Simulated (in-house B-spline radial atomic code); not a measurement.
Configurations of Cf IX (Cf8+), with energies counted from [Rn] (5f5/2)4. Level of theory: Dirac-Hartree-Fock, average of each configuration as written, Fermi nucleus of rms radius 5.84348 fm; calculated with a radial B-spline atomic code at the basis-set limit. Energies include first-order Breit, QED and recoil terms.

Occupations are held fixed; configurations that lie above the ionisation limit could autoionise.

```json
{"configuration": "[Rn] (5f5/2)2 (5f7/2)2", "E - E(ref) (eV)": "5.9637", "highest orbital": "6p3/2", "its <r> (bohr)": "1.447"}
{"configuration": "[Rn] (5f5/2)1 (5f7/2)3", "E - E(ref) (eV)": "7.854", "highest orbital": "6p3/2", "its <r> (bohr)": "1.446"}
{"configuration": "[Rn] (5f5/2)2 (5f7/2)1 7s1", "E - E(ref) (eV)": "53.727", "highest orbital": "7s1/2", "its <r> (bohr)": "2.278"}
{"configuration": "[Rn] (5f5/2)3 (8g7/2)1", "E - E(ref) (eV)": "115.09", "highest orbital": "8g7/2", "its <r> (bohr)": "8.408"}
{"configuration": "[Rn] (5f5/2)1 (5f7/2)2 (10p1/2)1", "E - E(ref) (eV)": "116.53", "highest orbital": "10p1/2", "its <r> (bohr)": "7.966"}
{"configuration": "[Xe] 4f14 (5d3/2)3 (5d5/2)6 (5f5/2)2 (5f7/2)2 6s2 6p6 (9g7/2)1", "E - E(ref) (eV)": "268.83", "highest orbital": "9g7/2", "its <r> (bohr)": "11.1"}
```

(1) Order these further configurations by energy, lowest first.
A. [Xe] 4f14 5d10 (5f5/2)3 (5f7/2)1 6s2 (6p1/2)1 (6p3/2)4 (8p3/2)1
B. [Xe] 4f14 5d10 (5f5/2)1 (5f7/2)3 6s2 (6p1/2)1 (6p3/2)4 (7g9/2)1
C. [Xe] 4f14 5d10 (5f5/2)2 (5f7/2)2 (5g9/2)1 6s2 (6p1/2)1 (6p3/2)4
D. [Xe] 4f14 5d10 (5f5/2)3 (5f7/2)1 6s2 (6p1/2)2 (6p3/2)3 8s1
E. [Xe] 4f14 (5d3/2)3 (5d5/2)6 (5f5/2)4 6s2 6p6 (10g7/2)1

(2) How far above the reference does [Xe] 4f14 (5d3/2)3 (5d5/2)6 (5f5/2)3 (5f7/2)1 6s2 6p6 (7d5/2)1 lie?

## Answers

(1) D (84.246 eV), C (109.76 eV), A (111.95 eV), B (133.99 eV), E (268.7 eV).

(2) 228.73 eV; its least bound orbital is 7d5/2 with <r> = 3.201 bohr.

Cost: 13 timed runs behind this took 2.3 to 2.9 s of wall time each (median 2.6 s), on one thread (processor not recorded).
